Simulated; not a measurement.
Reaction (ligand exchange at a B–O bond): `BO[SiH2]B` + `CNBN` → `BNBNC` + `B[SiH2]O`

Computed with an electronic-structure code on PBE0-D4/def2-TZVP structures; ΔE is electronic, products minus reactants. CCSD(T)/CBS adds triple-zeta CCSD(T) − MP2 to the extrapolated MP2 energy (def2 sets, frozen cores). DFT in def2-TZVPP. One conformer a species, not always the lowest.

| level | ΔE (eV) |
| --- | --- |
| r2SCANh-D4 | 0.22 |
| BHLYP-D4 | 0.28 |
| ωB97X-V | 0.24 |
| HF/def2-TZVPP | 0.38 |
| SCS-MP2/def2-TZVPP | 0.23 |
| CCSD(T)/def2-TZVPP | 0.20 |
| HF/def2-QZVPP | 0.38 |
| MP2/CBS(def2) | 0.21 |

Task: What does CCSD(T)/CBS give? (Estimate.)

Result: the program gave: +0.20 eV. The listed levels differ from it by 0.02, 0.08, 0.04, 0.18, 0.03, 0.00, 0.18, 0.01 eV.

Largest T1 diagnostic among the species: 0.013.

Leaving LDA and LC-ωPBE aside and taking each functional with its dispersion term where it has one, the values, not all of them listed here, spread over 0.13 eV, from revPBE-D4 to BHLYP-D4. LDA lies −0.04 eV from PBE without D4. In def2-TZVPP, CCSD(T) changes the Hartree–Fock value by −0.17 eV (the triples alone add −0.03 eV) and MP2 changes it by −0.17 eV.

CCSD(T)/CBS has its own doubt, a few kJ/mol and more with outer-core shells, so smaller differences from it don't rank the levels.

Wall-clock times of runs on species here (8 to 13 atoms): revPBE-D4/def2-TZVPP single point (4 runs), 1.2 to 2.8 s each; PBE0-D4/def2-TZVP vibrational analysis (4 runs), 49 s to 2.6 min each. They ran on 2 to 4 threads of various Arm Neoverse and Intel Xeon processors. The hosts were shared, and the program was a development build.
